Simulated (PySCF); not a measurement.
B3LYP has the VWN-RPA correlation part, as in Gaussian. Delta-SCF ions had no search for a lower state. Excitations are Tamm–Dancoff values on a coarser integration grid. The basis has no diffuse functions, so Rydberg states are missing or too high.

## C10H7Cl, SMILES `Clc1ccccc2cccc1-2` (charge 0, multiplicity 1)

The numbers are results of B3LYP-D3(BJ)/def2-TZVP // PBE0-D3(BJ)/def2-SVP in PySCF, not measurements.

The HOMO is -5.74 eV. The dipole moment is 1.81 D and the HOMO–LUMO gap is 3.30 eV. The LUMO comes out as -2.44 eV and the S1 excitation (TDA) is 2.47 eV. The S1 oscillator strength is 0.012, the T1 excitation (TDA) comes out as 2.01 eV and the S1–T1 gap (TDA) comes out as 0.45 eV. The vertical ionisation energy (Delta-SCF) comes out as 7.48 eV and the total energy is -845.6435 Ha. The cost is about 23 core-minutes (a rough figure).

```xyz
18

Cl    -0.6650     3.2118     0.0072
C     -0.7259     1.4722     0.0232
C     -2.0194     0.9434     0.0884
C     -2.4132    -0.3931     0.1170
C     -1.6517    -1.5609     0.0898
C     -0.2637    -1.6771     0.0251
C      0.6973    -0.6740    -0.0279
C      2.0854    -0.8913    -0.0919
C      2.7282     0.3510    -0.1316
C      1.7764     1.3835    -0.0944
C      0.5010     0.8066    -0.0298
H     -2.8196     1.6855     0.1206
H     -3.4961    -0.5426     0.1693
H     -2.2129    -2.4984     0.1234
H      0.1329    -2.6980     0.0140
H      2.5609    -1.8716    -0.1070
H      3.8076     0.5006    -0.1838
H      1.9778     2.4524    -0.1120
```
